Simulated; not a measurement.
Species: boron monoxide dimer, B$_{2}$O$_{2}$ (charge 0, singlet). SMILES: B(B=O)=O

Atoms: O1, B2, B3, O4. Bonds: O1-B2, B2-B3, B3-O4.

Optimised bond lengths (Å) and angles (degrees) at several levels: SVWN5/def2-TZVP with the program; B3LYP-D3(BJ)/def2-TZVP with the program; MP2/def2-TZVP with the program.

```json
[
 {"coordinate": "O1-B2", "SVWN5/def2-TZVP": "1.202", "B3LYP-D3(BJ)/def2-TZVP": "1.198", "MP2/def2-TZVP": "1.214"},
 {"coordinate": "B2-B3", "SVWN5/def2-TZVP": "1.624", "B3LYP-D3(BJ)/def2-TZVP": "1.636", "MP2/def2-TZVP": "1.642"},
 {"coordinate": "B3-O4", "SVWN5/def2-TZVP": "1.202", "B3LYP-D3(BJ)/def2-TZVP": "1.198", "MP2/def2-TZVP": "1.214"},
 {"coordinate": "O1-B2-B3", "SVWN5/def2-TZVP": "180.0", "B3LYP-D3(BJ)/def2-TZVP": "180.0", "MP2/def2-TZVP": "180.0"},
 {"coordinate": "B2-B3-O4", "SVWN5/def2-TZVP": "180.0", "B3LYP-D3(BJ)/def2-TZVP": "180.0", "MP2/def2-TZVP": "180.0"}
]
```
